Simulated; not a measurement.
Task: Species: Pu+. Configuration: [Rn] 5f6 7s1 (the NIST ground configuration). Calculated with a radial shooting solver on a logarithmic mesh with Libxc functionals: scalar-relativistic Kohn-Sham, r2SCAN, spin-unpolarised, spherical densities, finite nucleus; meta-GGA in the generalised Kohn-Sham scheme; Fermi nuclear charge, rms radius 5.8948 fm. Some entries of the table are withheld. Estimate them.

orbital  occ.  eigenvalue (hartree)  <1/r> (bohr^-1)
1s          2             -4495.058            127.4
2s          2                   (1)            30.08
2p          6                   (2)            24.83
3s          2             -216.5418            11.08
3p          6             -175.3494              (3)
3d         10             -140.5978            8.880
4s          2             -56.31848            4.835
4p          6             -42.82656              (4)
4d         10             -29.55301            3.826
4f         14             -15.65720            3.482
5s          2             -12.77696            2.186
5p          6              -8.57591            1.884
5d         10              -4.19802            1.570
6s          2              -2.07021           0.9259
6p          6              -1.08044           0.7286
7s          1              -0.32006           0.3242
5f          6              -0.29095           0.9713

Result: 
(1) 2s eigenvalue (hartree): -848.9783
(2) 2p eigenvalue (hartree): -700.3415
(3) 3p <1/r> (bohr^-1): 9.607
(4) 4p <1/r> (bohr^-1): 4.239

Run time: the run behind this took 0.17 s on one thread (processor not recorded).
